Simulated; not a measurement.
The numbers below are computed, except where a source is named.
Task: These are the eigenvalues of the occupied orbitals of an atom or ion with whole-number occupations (hartree). Level of theory: scalar-relativistic Kohn-Sham, r2SCAN, spin-polarised, spherical densities, finite nucleus; meta-GGA in the generalised Kohn-Sham scheme; Fermi nuclear charge, rms radius of each element as measured or else 0.836 A^(1/3) + 0.57 fm (a radial shooting solver on a logarithmic mesh with Libxc functionals).

1s up: -6258.104
1s down: -6258.092
2s up: -1254.840
2s down: -1254.835
2p up: -974.4823
2p down: -974.4759
3s up: -339.1417
3s down: -339.1243
3p up: -263.5978
3p down: -263.5789
3d up: -213.0049
3d down: -212.9884
4s up: -101.0153
4s down: -100.9976
4p up: -76.45570
4p down: -76.44050
4d up: -57.08457
4d down: -57.06675
4f up: -38.44747
4f down: -38.42480
5s up: -31.56350
5s down: -31.50935
5p up: -23.54544
5p down: -23.48482
5d up: -16.60311
5d down: -16.52677
6s up: -12.03404
5f up: -10.08022
5f down: -9.97836
6p up: -9.56844

Which element is it, and in what charge state? The configuration may be excited. Open shells, if any, are filled with parallel spins first.

Result: Z = 107, bohrium, charge +14: Bh14+ in [Xe] 4f14 5d10 5f13 6s1 6p1. The list shows which subshells hold electrons but not how many an open one holds; the 1s level, -6258.1 hartree, gives Z - s = 111.9 by -(Z - s)^2/2, which with screening and relativity narrows Z to a few neighbours, and the depths of the outer levels then fix element, charge and occupations together.

Cost: the run behind this took 0.21 s of wall time on one thread (processor not recorded).
